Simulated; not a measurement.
Bk4+, configuration [Hg] 5f7 6p4 7s2 (not the ground configuration). All-electron calculation, Dirac Kohn-Sham, BLYP, spin-unpolarised, spherical densities, point nucleus; open shells fill j = l - 1/2 first. Program: a radial shooting solver on a logarithmic mesh with Libxc functionals.

Radial electron density D(r) = 4 pi r^2 rho(r):

| r (bohr) | D(r) (e/bohr) |
|---|---|
| 0.0008215 | 24.65 |
| 0.0009564 | 29.75 |
| 0.001113 | 35.75 |
| 0.001296 | 42.73 |
| 0.001521 | 51.24 |
| 0.001771 | 60.47 |
| 0.002061 | 70.78 |
| 0.0024 | 82.08 |
| 0.002816 | 94.83 |
| 0.003279 | 107.4 |
| 0.003817 | 119.9 |
| 0.004443 | 131.6 |
| 0.005214 | 142.3 |
| 0.00607 | 150.0 |
| 0.007067 | 154.5 |
| 0.008227 | 155.4 |
| 0.009655 | 152.6 |
| 0.01124 | 147.1 |
| 0.01308 | 140.7 |
| 0.01523 | 136.0 |
| 0.01773 | 135.4 |
| 0.02081 | 141.6 |
| 0.02423 | 153.8 |
| 0.0282 | 169.5 |
| 0.03283 | 183.6 |
| 0.03853 | 190.3 |
| 0.04485 | 185.4 |
| 0.05222 | 172.1 |
| 0.06079 | 158.6 |
| 0.07134 | 155.0 |
| 0.08305 | 165.4 |
| 0.09668 | 181.1 |
| 0.1126 | 186.7 |
| 0.1321 | 170.7 |
| 0.1538 | 142.3 |
| 0.179 | 121.5 |
| 0.2084 | 121.7 |
| 0.2446 | 134.8 |
| 0.2847 | 136.1 |
| 0.3314 | 115.2 |
| 0.3858 | 83.04 |
| 0.4492 | 58.45 |
| 0.5271 | 48.29 |
| 0.6137 | 45.96 |
| 0.7144 | 41.68 |
| 0.8317 | 33.82 |
| 0.976 | 25.02 |
| 1.136 | 18.22 |
| 1.323 | 12.80 |
| 1.54 | 8.335 |
| 1.807 | 4.871 |
| 2.104 | 2.921 |
| 2.449 | 1.907 |
| 2.851 | 1.272 |
| 3.346 | 0.7152 |
| 3.895 | 0.3186 |
| 4.534 | 0.1026 |
| 5.279 | 0.02240 |
| 6.195 | 0.002797 |
| 7.211 | 0.0002330 |

D(r) has 4 maxima, at r = 0.00790, 0.0388, 0.109, 0.267 bohr, and minima at 0.0168, 0.0685, 0.192 bohr, inside which lie 2.11, 10.83, 30.24 electrons.

Timing: the calculation behind this took 0.23 s of wall time on one thread of Arm Neoverse V2. The host was shared with other jobs, which can slow a run.
